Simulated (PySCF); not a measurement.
Series: O-capped tin trimers [(RSn)3O(OH)3(HCO2)3]+. All species are isolated molecules in the gas phase. Each species was relaxed from one start; no search for lower structures was made at this level. In the def2 sets, heavy atoms carry core potentials.

Level of theory: B3LYP-D3(BJ)/def2-SVP // PBE0-D3(BJ)/def2-SVP (PySCF). All candidates: charge +1, multiplicity 1. B3LYP has the VWN-RPA correlation part, as in Gaussian. Delta-SCF ions had no search for a lower state. 

```
Item                                        Value
--------------------------------------  ---------
HOMO                                    -11.94 eV
vertical electron affinity (Delta-SCF)    4.02 eV
LUMO                                     -5.53 eV
```

Problem. Say which member has these values.
(A) [(CF3Sn)3O(OH)3(HCO2)3]+
(B) [(i-C3H7Sn)3O(OH)3(HCO2)3]+
(C) [(CH3Sn)3O(OH)3(HCO2)3]+
(D) [(CF3CH2Sn)3O(OH)3(HCO2)3]+

Solution. A, [(CF3Sn)3O(OH)3(HCO2)3]+. The others give [(CF3CH2Sn)3O(OH)3(HCO2)3]+: -11.72 eV, 3.39 eV, -4.84 eV; [(CH3Sn)3O(OH)3(HCO2)3]+: -11.27 eV, 2.98 eV, -4.43 eV; [(i-C3H7Sn)3O(OH)3(HCO2)3]+: -10.48 eV, 3.02 eV, -4.37 eV
